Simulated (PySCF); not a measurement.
Mo(CO)6, C6MoO6 (singlet state).
SMILES: `[O+]#[C-]->[Mo](<-[C-]#[O+])(<-[C-]#[O+])(<-[C-]#[O+])(<-[C-]#[O+])<-[C-]#[O+]`

The closed-shell ground state was solved at several levels (PySCF, density fitting, gas phase). Geometry: PBE0-D3(BJ)/def2-SVP; no solvent, vibrations or thermal averaging. Atoms past krypton carry effective core potentials; spin–orbit coupling is left out. The dipole stays under 0.02 D at every level.

```json
{"level": "B3LYP/pcSseg-1 (def2-TZVP on Mo)", "basis functions": "244", "total energy (Eh)": "-748.3332", "HOMO (eV)": "-7.15", "LUMO (eV)": "-2.13", "gap (eV)": "5.02"}
{"level": "PBE0/pcSseg-1 (def2-TZVP on Mo)", "basis functions": "244", "total energy (Eh)": "-747.5462", "HOMO (eV)": "-7.36", "LUMO (eV)": "-1.93", "gap (eV)": "5.43"}
```

What might B3LYP/def2-SVPD (292 basis functions) give for the same quantities?

Total energy -747.8660 Eh, HOMO -7.17 eV, LUMO -2.20 eV, gap 4.97 eV.

Over all these levels, which gives the widest orbital gap and which the narrowest?

PBE0/pcSseg-1 (def2-TZVP on Mo) (global hybrid, 25 % exact exchange) has the widest, 5.43 eV, and B3LYP/def2-SVPD (global hybrid, 20 % exact exchange) the narrowest, 4.97 eV. Functional and basis both differ between the two, so the spread mixes both effects.

Wall time of the runs with 13 atoms in the input: B3LYP/pcSseg-1 Mo:def2-TZVP NMR shielding, 97 s; PBE0/pcSseg-1 Mo:def2-TZVP NMR shielding, 2.8 min; TDDFT B3LYP/def2-SVPD, 3.5 min. They ran on one thread of AMD EPYC. Each time covers all that its run computed. The hosts were shared, so the times are rough.
